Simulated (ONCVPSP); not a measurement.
# Building the ONCV potential for uranium (PBEsol, scalar-relativistic).

U, optimised norm-conserving Vanderbilt (ONCV), made with ONCVPSP 4.0.1 (PBEsol, scalar-relativistic). Core [Xe] 4f14 5d10, reference 5f3 6s2 6p6 6d1 7s2. Waves: 6s+7s: rc 2.65 bohr, ncon 4, nbas 8, qcut 3.8 1/bohr, 2 projectors; 6p: rc 2.35 bohr, ncon 4, nbas 8, qcut 5.1 1/bohr, 1 projector; 6d: rc 2.70 bohr, ncon 4, nbas 8, qcut 3.3 1/bohr, 2 projectors, debl 0.9 Ha; 5f: rc 1.35 bohr, ncon 4, nbas 7, qcut 7.6 1/bohr, 2 projectors, debl 3.6 Ha. Local part: polynomial inside 0.95 bohr (lpopt 4, dvloc0 0 Ha). Core correction: Teter function fitted to the true core (icmod 2), fcfact 0.45.

All-electron outer shells of the reference configuration (PBEsol, scalar-relativistic, ld1.x):

```json
{"shell": "5d", "level (eV)": "-98.94", "outermost node (bohr)": "0.43", "outermost maximum (bohr)": "0.80"}
{"shell": "6s", "level (eV)": "-47.92", "outermost node (bohr)": "0.78", "outermost maximum (bohr)": "1.35"}
{"shell": "6p", "level (eV)": "-23.26", "outermost node (bohr)": "0.89", "outermost maximum (bohr)": "1.61"}
{"shell": "7s", "level (eV)": "-4.27", "outermost node (bohr)": "1.75", "outermost maximum (bohr)": "3.46"}
{"shell": "5f", "level (eV)": "-3.36", "outermost node (bohr)": "0.44", "outermost maximum (bohr)": "1.07"}
{"shell": "6d", "level (eV)": "-2.35", "outermost node (bohr)": "1.07", "outermost maximum (bohr)": "2.41"}
```

Estimate the cutoffs (Ha) at which the residual kinetic energy of the hardest occupied pseudo-wave falls to 1 and 0.1 mHa per electron.

105 Ha and 120 Ha.

Does the potential have ghost states?

Ghosts flagged at negative energy: s at -180.5 eV, p at -133.3 eV; GHOST(+) flagged for d at 19.4 eV. A true bound ghost makes a file unfit for plane-wave use.

Which valence shell sets the plane-wave cutoff?

5f: 105 Ha for 1 mHa per electron, against 9 Ha for 6p.

Its largest configuration-test error is -18 meV (5f3 6s2 6p6 6d1 7s0). 1 of 4 tests not solved or not reliable.

Time and hardware: the ONCVPSP run behind this took 12 s of wall time on one thread (processor not recorded).
